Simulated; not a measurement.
Reactions of C2H9NSi, SMILES `CC[SiH2]N`.

Program: an electronic-structure code. Geometries: PBE0-D4/def2-TZVP. ΔE: electronic, gas phase. CBS: MP2 limit from def2 TZ/QZ plus the TZ coupled-cluster correction, frozen cores. This one scheme is used for every species. DFT in def2-TZVPP. B3LYP here is the variant with VWN-RPA as its local correlation; programs differ in this. Elements past krypton have def2 core potentials. For Br, Ge, In, Se, Te, Ti outer-core shells are correlated without core-valence functions, which leaves a few kJ/mol of doubt a bond. Scalar relativity is left out up to krypton. Each species was taken in one conformer, which may not be the lowest.

```
                                                                             reaction  CCSD(T)/CBS(def2) (eV)
             `CC[SiH2]N` + `[CH3][In]([OH])[Cl]` → `CC[O][In]([CH3])[Cl]` + `N[SiH3]`                    0.74
                                                        `CC[SiH2]N` → NH₃ + `CC[SiH]`                    2.90
                                 `CC[SiH2]N` + `C=CC(C)C` → `C=C[SiH](N)CC` + propane                   -0.33
                  `CC[SiH2]N` + `[NH2][GeH2][S]CF` → `N[SiH2][S][GeH2][NH2]` + `CCCF`                       ?
                                                `CC[SiH2]N` + H₂O → `N[SiH2]CO` + CH₄                       ?
                                                            `CC[SiH2]N` → `CCN[SiH3]`                    0.69
`CC[SiH2]N` + `[OH][Ti]([OH])([OH])[Br]` → `CC[SiH2]Br` + `[NH2][Ti]([OH])([OH])[OH]`                    0.41
                                           `CC[SiH2]N` + H₂Te → `CC[SiH2][TeH]` + NH₃                   -0.25
                                                `CC[SiH2]N` + H₂O → `CC[SiH2]O` + NH₃                       ?
                                         `CC[SiH2]N` + H₂Se → `N[SiH2][SeH]` + ethane                   -0.83
```

(1) Fill in the missing values. (An estimate is asked.)

Largest T1 diagnostic: 0.024, for `[NH2][Ti]([OH])([OH])[OH]`.

Answers

(1) The program gave: `CC[SiH2]N` + `[NH2][GeH2][S]CF` → `N[SiH2][S][GeH2][NH2]` + `CCCF`: -1.07 eV; `CC[SiH2]N` + H₂O → `N[SiH2]CO` + CH₄: +0.57 eV; `CC[SiH2]N` + H₂O → `CC[SiH2]O` + NH₃: -0.44 eV.

Wall times of runs on species here (3 to 17 atoms): PBE0-D4/def2-TZVPP single point (25 runs), 0.2 to 10 s each on 2 to 8 threads, plus one NVIDIA H100 GPU for 3 of the runs; PBE0-D4/def2-TZVP relaxation (25 runs), 0.8 s to 1.7 min each on 2 to 8 threads, plus one NVIDIA H100 GPU for 4 of the runs; CCSD(T)/def2-TZVPP single point (25 runs), 0.3 s to 17 min each on 2 to 8 threads, plus one NVIDIA H100 GPU for 4 of the runs; PBE0-D4/def2-TZVP vibrational analysis (19 runs), 0.8 s to 5 min each on 2 to 8 threads. They ran on various AMD EPYC, Arm Neoverse and Intel Xeon processors (where recorded). Some hosts and some GPUs were shared, so the times are rough. The program was a development build.
